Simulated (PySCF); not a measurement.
Al(F)(Me)2(OH2) (C2H8AlFO), SMILES O.[CH3][Al]([CH3])[F] (of its parts, which are bonded in the computed structure), neutral, multiplicity 1. Atoms are numbered in the order given.

```xyz
13

Al     0.1851     0.1825     0.0494
F      1.0847    -0.6797    -1.1244
C      0.8715     0.0807     1.8772
H      1.2113    -0.9377     2.1327
H      0.1161     0.3770     2.6260
H      1.7372     0.7521     2.0167
C     -0.8356     1.7108    -0.6474
H     -1.6799     1.9945     0.0070
H     -1.2422     1.5313    -1.6590
H     -0.1958     2.6077    -0.7264
O     -1.1978    -1.3068    -0.1217
H     -2.0250    -1.0264    -0.5433
H     -0.7225    -1.8477    -0.7806
```
Charge 0, spin multiplicity 1.

The structure is a stationary point at B3LYP-D3(BJ)/def2-SVP. The structure was generated by enumeration; whether it is a known compound was not checked.

Level of theory: TDA-PBE/def2-SVPD in PySCF 2.14.0.

Vertical excitations. Gas-phase values at a fixed geometry.

### Question
Estimate the UV-visible absorptions. (The exact figures need the calculation; the answer reports its results.)

### Answer

```
state  energy (eV)  λ (nm)      f          main pairs
-----  -----------  ------  -----  ------------------
S1            4.70     264  0.020      HOMO→LUMO 99 %
S2            6.07     204  0.054    HOMO−1→LUMO 99 %
S3            6.15     202  0.081    HOMO→LUMO+1 99 %
S4            6.56     189  0.005   HOMO→LUMO+2 100 %
S5            6.90     180  0.006    HOMO→LUMO+3 99 %
S6            7.02     176  0.001    HOMO−2→LUMO 87 %
S7            7.16     173  0.015    HOMO−3→LUMO 84 %
S8            7.28     170  0.009    HOMO→LUMO+4 96 %
S9            7.51     165  0.024  HOMO−1→LUMO+1 83 %
S10           7.54     164  0.010    HOMO−4→LUMO 90 %
T1            4.60     269      0     HOMO→LUMO 100 %
T2            5.93     209      0    HOMO−1→LUMO 98 %
T3            5.94     209      0    HOMO→LUMO+1 98 %
T4            6.50     191      0    HOMO→LUMO+2 99 %
```
Triplets are in the Tamm–Dancoff approximation.
